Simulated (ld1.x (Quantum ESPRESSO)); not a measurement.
**Logarithmic derivatives: americium, ultrasoft**

Am (Z = 95), ultrasoft, made with ld1.x (Quantum ESPRESSO) 7.5 (PBEsol, scalar-relativistic). Core [Xe] 4f14 5d10, reference 5f7 6s2 6p6 6d0 7s0.5 7p0 (charge +1.5). Waves: 6s (bound): rcut 1.75, rcutus 2.30 bohr; 7s (bound): rcut 1.75, rcutus 2.30 bohr; 6p (bound): rcut 2.20, rcutus 2.60 bohr; 7p (bound, empty): rcut 2.20, rcutus 2.60 bohr; 6d (bound, empty): rcut 3.60, rcutus 3.95 bohr; 6d channel at 0.2 Ry: rcut 3.60, rcutus 3.95 bohr; 5f (bound): rcut 1.00, rcutus 1.20 bohr; 5f channel at 1.9 Ry: rcut 1.00, rcutus 1.20 bohr. Local part: all-electron potential smoothed inside 1.75 bohr (lloc = -1). Core correction: none. Augmentation charge: PSQ, radius 1.15 bohr.

The phase is arctan(r·u′/u) with u = r·R(r), unwrapped; energies in Ry, scanned from -6 to 5 Ry. A pole is an energy at which the radial function vanishes at the test radius. The pseudo phase is shifted by a multiple of π to meet the all-electron one at the reference energy, and phase errors are pseudo minus all-electron; the curves can meet again beyond the range given. Levels narrower than the energy grid can be missing from the lists of poles.

| channel | radius (bohr) | reference energy (Ry) | poles, all-electron | poles, pseudo | unbroken range about the reference energy with phases within 0.05 rad | phase error 1 Ry above the reference energy (rad) |
| --- | --- | --- | --- | --- | --- | --- |
| s | 4.27 | -0.87 | -4.47, -0.39, 2.92 | -4.47, -1.37, -0.39, 2.97 | -1.4 to 1.0 | +0.001 |
| p | 4.27 | -0.54 | -2.41, 0.48, 4.15 | -2.41, 0.48, 3.77 | below 1.7 | -0.001 |
| d | 4.27 | -0.72 | -0.54, 1.93 | -0.64, 1.11 | -0.7 to -0.7 | -0.007 |
| f | 4.27 | -0.91 | -0.90, 1.14, 4.15 | -0.90, 1.14, 4.15 | the whole range | +0.000 |

Note: ghost state, extra bound levels that the all-electron valence spectrum of the same l lacks: s at -18.5 eV (p, d not tested). A true bound ghost makes a file unfit for plane-wave use. Its overlap operator is not positive definite in a basis up to 400 Ry (lowest eigenvalue p -0.02, d -1.37), so the file is unfit for use: the generalised eigenproblem breaks down once the basis is large enough, and its test numbers describe a broken file.

Phases in the f channel:

```tsv
E (Ry)	all-electron	pseudo
-6.00	1.473	1.473
-5.48	1.469	1.469
-4.96	1.463	1.463
-4.44	1.457	1.457
-3.92	1.449	1.449
-3.40	1.440	1.440
-2.88	1.427	1.427
-2.36	1.411	1.411
-1.84	1.387	1.387
-1.32	1.345	1.345
-0.80	-1.811	-1.811
-0.28	-2.030	-2.030
0.24	-3.538	-3.537
0.76	-4.571	-4.571
1.28	-4.747	-4.747
1.80	-4.888	-4.888
2.32	-5.449	-5.448
2.84	-7.529	-7.529
3.36	-7.751	-7.751
3.88	-7.827	-7.827
4.40	-7.877	-7.877
4.92	-7.929	-7.929
```

The phases are scanned on a grid, which can step over a narrow ghost, so a range of agreement may be shorter than given.

Cost: the run behind this took 8.2 s (wall time) on one thread (processor not recorded).
